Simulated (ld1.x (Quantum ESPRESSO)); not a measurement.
# Building the RRKJ potential for osmium (Wu–Cohen, scalar-relativistic).

* Element: Os (Z = 76)
* Generator: ld1.x (Quantum ESPRESSO) 7.5
* Type: norm-conserving RRKJ (Kleinman–Bylander form)
* Functional: Wu–Cohen
* Relativity: scalar-relativistic
* Frozen core: [Kr] 4d10 4f14
* Valence charge: 16
* Reference configuration: 5s2 5p6 5d6 6s2 6p0
* Partial waves: 5s (bound): rc 1.05 bohr; 5p (bound): rc 1.60 bohr; 5d (bound): rc 1.30 bohr
* Local potential: the d channel
* Core correction: none

Occupied shells without a wave of their own: 6s. They enter only through the test configuration that unscreens the potential.

All-electron outer shells of the reference configuration (Wu–Cohen, scalar-relativistic, ld1.x):

| shell | level (eV) | outermost node (bohr) | outermost maximum (bohr) |
| --- | --- | --- | --- |
| 4d | -272.80 | 0.21 | 0.44 |
| 5s | -91.59 | 0.51 | 0.91 |
| 4f | -52.01 | – | 0.40 |
| 5p | -50.85 | 0.55 | 1.03 |
| 5d | -6.28 | 0.60 | 1.36 |
| 6s | -6.20 | 1.20 | 2.48 |
| 6p | -1.22 | 1.44 | 3.47 |

Q: Is a potential produced?

A: No. ld1.x (Quantum ESPRESSO) 7.5 stopped with "compute_chi: n is too large": the Bessel-function wave could not be built (negative determinant in compute_phi), and the routine for χ then failed on it.

Run time: the run behind this lasted 0.16 s of wall time on one thread (processor not recorded).
